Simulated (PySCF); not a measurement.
F3Ge, charge +1, singlet, at a GFN2-xTB geometry (a state made from the parent by changing its charge). Base run: DF-HF/cc-pVDZ (PySCF).

The PySCF input:
```python
from pyscf import gto, scf

mol = gto.M(
    atom='''
F    -1.069555   -1.297311    0.037321
Ge    0.000000    0.000000   -0.000000
F     1.658496   -0.277901   -0.022770
F    -0.588941    1.575212   -0.014551
''',
    basis='cc-pvdz',
    charge=1,
    spin=0,
    verbose=4,
)

mf = scf.RHF(mol)
mf = mf.density_fit(auxbasis='def2-universal-jkfit')
mf.kernel()
mf.analyze()
```

The base run was repeated with changes; each row names its change, and settings that it needs were set with it.

```csv
change,basis functions,E (Eh),HOMO (eV),HOMO-LUMO gap (eV)
base,69,-2373.36355,-25.64,18.37
basis = 6-31G,54,-2372.96043,-25.49,17.61
basis = pc-1,69,-2373.17368,-25.89,18.42
basis = def2-SV(P),74,-2372.87945,-25.73,18.47
basis = 6-31G*,74,-2373.10096,-25.56,18.41
basis = aug-pcseg-1,105,-2373.04374,-25.71,18.43
basis = def2-SVPD,107,-2372.90389,-25.78,18.49
basis = pc-2,133,-2373.55170,-25.59,18.50
basis = pcseg-2,133,-2373.54114,-25.59,18.51
basis = def2-TZVPP,141,-2373.54690,-25.58,18.50
basis = def2-TZVP,141,-2373.54690,-25.58,18.50
basis = def2-TZVPD,174,-2373.54948,-25.57,18.43
basis = cc-pVQZ,233,-2373.59941,-25.57,18.47
```

Totals compare only among sets that treat the same electrons; sets with core potentials leave the core out.
